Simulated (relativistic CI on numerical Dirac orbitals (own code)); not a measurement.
**Level scheme of Ds XXXVIII**

Method of calculation: Dirac-Coulomb-Breit CI, separate exchange-only KLI orbitals for each configuration, QED by a radiative potential, unscaled Slater integrals (own radial code, finite nucleus).

Configuration list (outside the closed core [Kr] 4d10 4f14): 5s2 5p6 5d5, 5s2 5p6 5d4 5f, 5s2 5p5 5d6, 5s2 5p6 5d3 5f 6s, 5s2 5p6 5d4 6p, 5s2 5p6 5d3 6s 6p, 5s2 5p6 5d3 6s2, 5s2 5p6 5d2 5f 6s2, 5s2 5p6 5d2 6s2 6p, 5p6 5d7, 5p5 5d8. Double excitations out of closed p, d and f shells are left out; levels of such configurations are missing from the list, as are those of other unlisted configurations, and high levels can miss mixing partners.

The lowest level is 5s2 5p6 5d5 2D_5/2, with 27 % of that term; Hund's rules for 5s2 5p6 5d5 give 6S with J = 5/2, of which the calculation keeps J, while another term leads.

```csv
No.,Configuration,Term,J,E (eV),%,Landé g
1,5s2 5p6 5d5,2D,5/2,0.000,27,1.251
2,5s2 5p6 5d5,6S,5/2,30.289,32,1.332
3,5s2 5p6 5d5,4G,7/2,34.293,30,1.173
4,5s2 5p6 5d5,4D,3/2,34.787,38,1.133
5,5s2 5p6 5d5,2H,11/2,35.166,46,1.099
6,5s2 5p6 5d5,2G,9/2,36.803,35,1.134
7,5s2 5p6 5d5,2D,5/2,38.044,38,1.128
8,5s2 5p6 5d5,4P,1/2,39.392,36,1.742
9,5s2 5p6 5d5,2F,7/2,39.425,40,1.064
10,5s2 5p6 5d5,2D,3/2,45.354,65,0.809
11,5s2 5p6 5d5,6S,5/2,64.105,38,1.337
12,5s2 5p6 5d5,4D,7/2,67.319,52,1.213
13,5s2 5p6 5d5,4G,11/2,67.833,51,1.098
14,5s2 5p6 5d5,4G,9/2,68.355,65,1.147
15,5s2 5p6 5d5,4D,1/2,69.569,79,0.430
16,5s2 5p6 5d5,2I,13/2,69.942,100,1.073
17,5s2 5p6 5d5,4P,3/2,70.195,54,1.164
18,5s2 5p6 5d5,2F,5/2,70.611,42,1.025
19,5s2 5p6 5d5,2H,9/2,72.629,52,1.107
20,5s2 5p6 5d5,2G,7/2,73.476,61,0.990
21,5s2 5p6 5d5,4F,5/2,73.723,66,1.056
22,5s2 5p6 5d5,2D,3/2,74.035,82,0.868
23,5s2 5p6 5d5,4P,1/2,75.986,49,1.746
24,5s2 5p6 5d5,2G,7/2,76.292,49,1.034
25,5s2 5p6 5d5,2G,9/2,79.187,81,1.107
26,5s2 5p6 5d5,2P,3/2,83.811,74,1.184
27,5s2 5p6 5d5,2D,5/2,85.355,82,1.181
28,5s2 5p6 5d5,4P,5/2,101.755,33,1.259
29,5s2 5p6 5d5,2F,7/2,105.076,28,1.186
30,5s2 5p6 5d5,4D,3/2,105.814,32,1.021
```

Energies count from the lowest computed level.

The mean weight of the leading LS term, summed over parents, in these 30 levels is 52 %, and that of the leading jj configuration (from the same eigenvectors) 99 %, so jj coupling describes them better and the LS labels are nominal.

At this charge energies of transitions that change n are usually good to better than 1 %, and those within a shell (Δn = 0) to a few per cent. Terms inside the open d or f shell come out 10 to 20 % too wide with unscaled integrals.

LS names give the leading component of a level, which can be under half, so a name can repeat, a term be missing and a line seem to break the LS rules.

Time and hardware: the calculation behind this took 2.2 s of wall time on one thread of Arm Neoverse N1. The host was shared with other jobs.
